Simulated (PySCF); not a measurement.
C4H7O2S (SMILES O=S1(=O)C[CH]CC1), doublet, at a GFN2-xTB geometry; CCSD/STO-3G in PySCF.

Starting point, a job that works:

The PySCF input:
```python
from pyscf import gto, scf, cc

mol = gto.M(
    atom='''
O     0.09106278    1.53420311    1.18974835
S     0.04424297    0.73744679   -0.00744862
O     0.03681543    1.43053766   -1.26709538
C     1.39421370   -0.60325342    0.01719807
C     0.61181611   -1.75290481   -0.34661967
C    -0.71442178   -1.78078576    0.33326260
C    -1.38230980   -0.43297459    0.05270848
H     2.20044727   -0.33651329   -0.65446566
H     1.70599607   -0.55975030    1.05918859
H     0.73022638   -2.22274474   -1.30728258
H    -0.57625530   -1.88028537    1.41446605
H    -1.33270105   -2.60722985   -0.01591740
H    -1.85174291   -0.39270374   -0.92486987
H    -2.06267276   -0.09833611    0.82753832
''',
    basis='sto-3g',
    spin=1,
    verbose=4,
)

mf = scf.UHF(mol)
mf.kernel()

mycc = cc.CCSD(mf)
mycc.kernel()
print('E(CCSD) = %.10f' % mycc.e_tot)
```

It converges to -694.53934 Eh.

Edit:
```diff
-mf = scf.UHF(mol)
+mf = scf.RHF(mol)
 mf.kernel()
```

**Question.** Predict the outcome of the edited job.

**Answer.** A restricted method was typed for an open shell. PySCF switches to an ROHF reference. The run ends without an error and gives nearly the same energy, 91.8 µEh from the correct input's -694.53934 Eh.

Edit:
```diff
     basis='sto-3g',
-    spin=1,
 )
```

**Question.** What does the program do after this edit?

**Answer.** spin was left out for an open shell. The program stops before any SCF cycle: `RuntimeError: Electron number 63 and spin 0 are not consistent`.

Edit:
```diff
 mf = scf.UHF(mol)
+mf.max_cycle = 2
 mf.kernel()
```

**Question.** What happens when this is run?

**Answer.** max_cycle is too small for the SCF. The SCF doesn't converge: `SCF not converged.`. CCSD still runs on the unconverged orbitals and converges, to -694.53216 Eh instead of -694.53934 Eh.

Edit:
```diff
-S     0.04424297    0.73744679   -0.00744862
+S     0,04424297    0.73744679   -0.00744862
```

**Question.** Predict the outcome of the edited job.

**Answer.** A coordinate of atom 2 has a decimal comma. PySCF reads the comma as a separator and, with no input error, places the sulfur at (0, 4424297, 0.737) Å, far from the rest of the molecule. On this broken structure neither the SCF nor CCSD converges in 50 cycles: `UCCSD not converged`.
